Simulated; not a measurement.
Reaction (formal exchange of groups at a C–C bond): `CCB(C)[SiH3]` + `[CH3][Ge][NH2]` → `C[CH2][Ge][NH2]` + `CB(C)[SiH3]`

Computed with an electronic-structure code on PBE0-D4/def2-TZVP structures; ΔE is electronic, products minus reactants. CCSD(T)/CBS adds triple-zeta CCSD(T) − MP2 to the extrapolated MP2 energy (def2 sets, frozen cores). DFT in def2-TZVPP. B3LYP here is the variant with VWN-RPA as its local correlation; programs differ in this. For Ge outer-core shells are correlated without core-valence functions, which leaves a few kJ/mol of doubt a bond. Scalar relativity is left out up to krypton. Each species was taken in one conformer, which may not be the lowest.

| level | ΔE (kcal/mol) |
| --- | --- |
| r2SCAN | 0.0 |
| B3LYP | -0.1 |

Q: What does CCSD(T)/CBS give? (An estimate is asked.)

A: Computed: +0.2 kcal/mol. The listed levels differ from it by -0.2, -0.3 kcal/mol.

Largest T1 diagnostic among the species: 0.014.

CCSD(T)/CBS has its own doubt, a few kJ/mol and more with outer-core shells, so smaller differences from it don't rank the levels.

Wall-clock times of runs on species here (8 to 16 atoms): PBE0-D4/def2-TZVPP single point (4 runs), 1.6 to 4.4 s each; PBE0-D4/def2-TZVP vibrational analysis (3 runs), 84 s to 1.8 min each. They ran on 2 to 4 threads of various AMD EPYC, Arm Neoverse and Intel Xeon processors. The hosts were shared, and the program was a development build.
